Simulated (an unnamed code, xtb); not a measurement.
One start relaxed at several levels (xtb for GFN2-xTB, else the unnamed code in def2-TZVP; the unnamed code runs restricted): C2H4Ge2, drawn as [H][Ge@SP1]1=[C]([GeH])[CH2]1.

```xyz
8

Ge    -1.0952     1.1461    -1.7925
Ge    -0.6174    -0.8469     1.2317
C      0.9587    -0.5446     0.0829
C     -0.3274     0.0734    -0.3784
H     -0.5470     2.5928    -1.5712
H     -1.3995    -1.2042     2.3914
H      1.6541     0.1642     0.5479
H      1.3737    -1.3808    -0.5120
```
Charge 0, spin multiplicity 1.

Bonds are judged by distance (1.2 times the sum of covalent radii, 1.32 for bridging hydrogen, 1.5 where pieces are held stiffly; atoms across a flat four-ring of two O, N, S or halogen bridges, and doubly bridged s-block atoms, are not joined).

| level | first stationary point | lowering from it (kcal/mol) | final structure | point group | C–C bonds (Å) | C–Ge bonds (Å) | Ge–Ge bonds (Å) | lowest mode (cm⁻¹) | rough cost (core-s, shared machine) |
|---|---|---|---|---|---|---|---|---|---|
| GFN2-xTB | minimum | 0.0 | lost Ge–C; formed Ge–Ge, Ge–H, Ge–H (bonds: 1 C–C, 2 C–Ge, 2 C–H, 1 Ge–Ge, 4 Ge–H) | C2v | 1.323 | 1.980 | 2.701 | 191 | - |
| PBE | minimum | 0.0 | lost Ge–C; formed Ge–Ge, Ge–H, Ge–H (bonds: 1 C–C, 2 C–Ge, 2 C–H, 1 Ge–Ge, 4 Ge–H) | C2v | 1.333 | 1.990 | 2.626 | 189 | 500 |
| B3LYP (VWN5) | minimum | 0.0 | lost Ge–C; formed Ge–Ge, Ge–H, Ge–H (bonds: 1 C–C, 2 C–Ge, 2 C–H, 1 Ge–Ge, 4 Ge–H) | C2v | 1.325 | 1.989 | 2.626 | 194 | 900 |

PBE: Another start of this set ends 9.07 kcal/mol lower at this level ([CH3][Ge]1=[Ge]=[CH]1; Cs).
B3LYP (VWN5): Another start of this set ends 10.4 kcal/mol lower at this level ([CH3][Ge]1=[Ge]=[CH]1; Cs).
